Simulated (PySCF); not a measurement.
NICS in isomers of C6H10N2SSi.

NICS is the negative of the GIAO shielding at a point without a nucleus: at the ring centre (0) and 1 Å above and below it (1); zz is the component along the ring normal. Level: GIAO PBE0/pcSseg-1 (PySCF, non-relativistic, gas phase) on the GFN2-xTB geometries, one conformer each. Atom numbers follow the mapped SMILES.

Problem. Order these rings by mean NICS(1)zz, lowest (most negative) first (ppm).
A. ring C3–C4–C5–N8–N9 in `[CH2:1]=[CH:2][c:3]1[cH:4][c:5]([S:6][SiH3:7])[n:8][n:9]1[CH3:10]`
B. ring C4–C5–C6–N9–N10 in `[CH2:1]=[CH:2][CH2:3][c:4]1[cH:5][c:6]([S:7][SiH3:8])[n:9][nH:10]1`
C. ring C3–C4–C5–N9–N10 in `[CH2:1]=[CH:2][c:3]1[cH:4][c:5]([S:6][SiH2:7][CH3:8])[n:9][nH:10]1`
D. ring C2–C3–C4–C5–C7–N10 in `[CH3:1][c:2]1[cH:3][cH:4][c:5]([NH2:6])[c:7]([S:8][SiH3:9])[n:10]1`

Solution. B (-26.3), C (-25.1), A (-24.1), D (-21.5).

```json
{"SMILES": "C=CCc1cc(S[SiH3])n[nH]1", "ring": "5-membered ring with 2 N; formal bonds all aromatic", "NICS(0)": "-11.9", "NICS(1)": "-10.8", "NICS(1)zz": "-26.3", "HOMA": "0.94", "rms pucker (Å)": "0.00", "ring atoms with four or more neighbours": "0"}
{"SMILES": "C=Cc1cc(S[SiH2]C)n[nH]1", "ring": "5-membered ring with 2 N; formal bonds all aromatic", "NICS(0)": "-11.4", "NICS(1)": "-10.5", "NICS(1)zz": "-25.1", "HOMA": "0.96", "rms pucker (Å)": "0.00", "ring atoms with four or more neighbours": "0"}
{"SMILES": "C=Cc1cc(S[SiH3])nn1C", "ring": "5-membered ring with 2 N; formal bonds all aromatic", "NICS(0)": "-11.3", "NICS(1)": "-10.4", "NICS(1)zz": "-24.1", "HOMA": "0.96", "rms pucker (Å)": "0.00", "ring atoms with four or more neighbours": "0"}
{"SMILES": "Cc1ccc(N)c(S[SiH3])n1", "ring": "6-membered ring with N; formal bonds all aromatic", "NICS(0)": "-7.4", "NICS(1)": "-9.6", "NICS(1)zz": "-21.5", "HOMA": "0.98", "rms pucker (Å)": "0.00", "ring atoms with four or more neighbours": "0"}
```

NICS(0) gives the same order. The isotropic NICS(1) gives the same order. HOMA uses Krygowski's 1993 parameters. NICS(1) and NICS(1)zz are means over the two faces.

Cost: 4 timed runs behind this (PBE0/pcSseg-1 NMR shielding; inputs of 20 atoms) took 89 s to 2.1 min of wall time each, on one thread of Arm Neoverse N1 or Intel Xeon at 2.5 GHz. The hosts were shared with other jobs, which can slow a run.
